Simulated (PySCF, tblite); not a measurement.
Isomers of C3H13Si3 (doublet state). Calculated harmonic vibrations of the isolated species, GFN2-xTB (tblite), most abundant isotopes, no scaling. Errors from tens to a few hundred cm⁻¹ against measured bands are possible. Modes of hydrogen on silicon can be 10 to 20 % off. One conformer each. Open shells enter through the occupations alone, without spin polarisation, and single modes of such species can be off by tens of per cent.

Electronic energies: B3LYP/pcH-1 single points on the GFN2-xTB geometries (PySCF, gas phase).

```
                      SMILES  electronic energy, lowest = 0 (kcal/mol)
    [SiH3][CH]C[SiH2]C[SiH3]                                       7.5
    [SiH3]C[CH][SiH2]C[SiH3]                                       7.6
CC[SiH2][C@@H]([SiH2])[SiH3]                                       0.0
      CC[SiH]C([SiH3])[SiH3]                                       1.3
 [CH2]C[SiH2]C([SiH3])[SiH3]                                      10.6
```

Problem. How do GFN2-xTB zero-point energies change the relative energies?

Solution. 
```
                      SMILES  ZPE (kcal/mol)  of it from modes above 1550 cm⁻¹  electronic (kcal/mol)  with ZPE, lowest = 0 (kcal/mol)  lowest mode (cm⁻¹)  rings
CC[SiH2][C@@H]([SiH2])[SiH3]            86.0                              47.9                    0.0                              0.0                  45      0
      CC[SiH]C([SiH3])[SiH3]            86.3                              47.8                    1.3                              1.5                  41      0
    [SiH3][CH]C[SiH2]C[SiH3]            83.0                              46.7                    7.5                              4.5                  49      0
    [SiH3]C[CH][SiH2]C[SiH3]            82.9                              46.8                    7.6                              4.5                  10      0
 [CH2]C[SiH2]C([SiH3])[SiH3]            82.2                              47.1                   10.6                              6.8                  27      0
```

The zero-point energies span 4.1 kcal/mol, from `[CH2]C[SiH2]C([SiH3])[SiH3]` to `CC[SiH]C([SiH3])[SiH3]`. The order is unchanged, ties at the printed digit aside.

Problem. And how do the electronic energies of GFN2-xTB itself compare?

Solution. `CC[SiH2][C@@H]([SiH2])[SiH3]` 0.6; `CC[SiH]C([SiH3])[SiH3]` 0.0; `[SiH3][CH]C[SiH2]C[SiH3]` 2.8; `[SiH3]C[CH][SiH2]C[SiH3]` 3.4; `[CH2]C[SiH2]C([SiH3])[SiH3]` 13.4 kcal/mol, lowest = 0. Against the energies above, taken from the same isomer `CC[SiH2][C@@H]([SiH2])[SiH3]`, the largest difference is 5.3 kcal/mol.

Problem. What do entropy and thermal enthalpy add at 298.15 K and 1 bar (rigid rotor, harmonic oscillator, one conformer each)?

Solution. 
```
                      SMILES  point group  symmetry number  S (cal/(mol K))  H − H(0) (kcal/mol)  ZPE + H − H(0) − TS (kcal/mol)
CC[SiH2][C@@H]([SiH2])[SiH3]           C1                1            108.3                 8.04                            61.8
      CC[SiH]C([SiH3])[SiH3]           C1                1            106.5                 7.90                            62.4
    [SiH3][CH]C[SiH2]C[SiH3]           C1                1            107.6                 7.98                            58.9
 [CH2]C[SiH2]C([SiH3])[SiH3]           C1                1            109.4                 8.24                            57.9
```

S holds R ln(2S + 1) for the spin.

Not tabulated: `[SiH3]C[CH][SiH2]C[SiH3]` (lowest mode only 10 cm⁻¹).

Wall times with 19 atoms in the input: PySCF (5 runs), 94 s to 2.3 min each. They ran on one thread of Arm Neoverse V1 or Arm Neoverse V2. Each time covers all that its run computed. The hosts were shared, so the times are rough.
